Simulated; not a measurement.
Born–Oppenheimer molecular dynamics of COS + H4Si (8 atoms, charge 0, multiplicity 1). It starts from a relaxed structure.

The calculation used RKS r2SCANh-D4/6-31G.

* ensemble: NVT, Nosé–Hoover chain
* time step: 0.5 fs
* steps asked: 300
* set temperature: 300 K
* thermostat: time constant 300 fs, chain length 1
* seed: 489800

First frame:

```xyz
8
Properties=species:S:1:pos:R:3
Si -0.155 -0.014 -1.491
H -0.646 0.522 -2.801
H -0.416 -1.486 -1.419
H -0.882 0.677 -0.375
H 1.313 0.249 -1.362
O 0.782 -0.923 1.712
C 0.319 -0.084 2.402
S -0.314 1.059 3.335
```

Task: How far do the bonds stretch over the last three quarters of this one trajectory? (Pairs bonded in most of those frames.)

Result: 
| bond | mean (Å) | spread (Å) | shortest | longest |
| --- | --- | --- | --- | --- |
| Si1–H2 | 1.501 | 0.009 | 1.49 | 1.52 |
| Si1–H3 | 1.497 | 0.022 | 1.46 | 1.53 |
| Si1–H4 | 1.503 | 0.045 | 1.44 | 1.57 |
| Si1–H5 | 1.506 | 0.052 | 1.42 | 1.58 |
| O6–C7 | 1.181 | 0.007 | 1.17 | 1.19 |
| C7–S8 | 1.606 | 0.011 | 1.58 | 1.62 |

Mean temperature of the second half: 164 K. The conserved energy stayed within 0.14 meV per atom of its start (net change 0.042 meV per atom), so the integration is sound. The mean temperature of the second half is 45 % below the set value. A run of 0.15 ps of so small a system gives no equilibrium averages. Limits of this set-up: no polarisation functions.

The run took 30 min on 1 thread of Arm Neoverse N1, on a shared host, peak memory 0.13 GiB.
